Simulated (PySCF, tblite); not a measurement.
Isomers of C3H7N3OSi, one GFN2-xTB conformer each. Single-point energies are computed at PBE0/pcSseg-1 (PySCF, gas phase, no added dispersion term), electronic only.

```
              SMILES  GFN2-xTB relative energy (kJ/mol)
CNC(=O)[Si@@H](N)C#N                              140.5
   COc1cnn([SiH3])n1                                0.0
```

Conformers: `[CH3:1][NH:2][C:3](=[O:4])[Si@@H:5]([NH2:6])[C:7]#[N:8]` with C1–N2–C3–O4 -2°, N2–C3–Si5–N6 -133°, C3–Si5–N6–H -175° and -32°; `[CH3:1][O:2][c:3]1[cH:4][n:5][n:6]([SiH3:7])[n:8]1` with C1–O2–C3–C4 179°.

Task: What does PBE0/pcSseg-1 give for the same structures?

Result: 
```csv
SMILES,PBE0/pcSseg-1 E (Eh),PBE0/pcSseg-1 (kJ/mol),GFN2-xTB (kJ/mol),point group
CNC(=O)[Si@@H](N)C#N,-646.96275,0.0,140.5,C1
COc1cnn([SiH3])n1,-646.89021,190.4,0.0,–
```

GFN2-xTB puts COc1cnn([SiH3])n1 lowest instead. As drawn, the lower has a C=O bond, a C≡N group and an N–H bond, which the higher lacks; the higher has an aromatic ring and an N–N linkage, which the lower lacks.

Task: Which frontier levels, dipoles and rotational constants go with these structures?

Result: 
```tsv
SMILES	HOMO (eV, PBE0/pcSseg-1)	LUMO (eV)	dipole (D)	A, B, C (MHz)
CNC(=O)[Si@@H](N)C#N	-7.35	-0.82	1.17	2241, 1280, 873.0
COc1cnn([SiH3])n1	-6.89	-0.17	1.54	4122, 1083, 870.8
```

Task: What happens when harmonic zero-point energies from GFN2-xTB frequencies are added?

Result: 
```csv
SMILES,ZPE (kJ/mol),electronic (kJ/mol),with ZPE (kJ/mol)
CNC(=O)[Si@@H](N)C#N,274.3,0.0,0.0
COc1cnn([SiH3])n1,269.4,190.4,185.6
```

The zero-point energies span 4.9 kJ/mol. The order is unchanged.

Wall times with 15 atoms in the input, where recorded: PBE0/pcSseg-1 NMR shielding in PySCF (2 runs), 50 to 84 s each. They ran on one thread of Arm Neoverse N1 (where recorded). The times give a sense of scale. Some hosts were shared with other jobs.
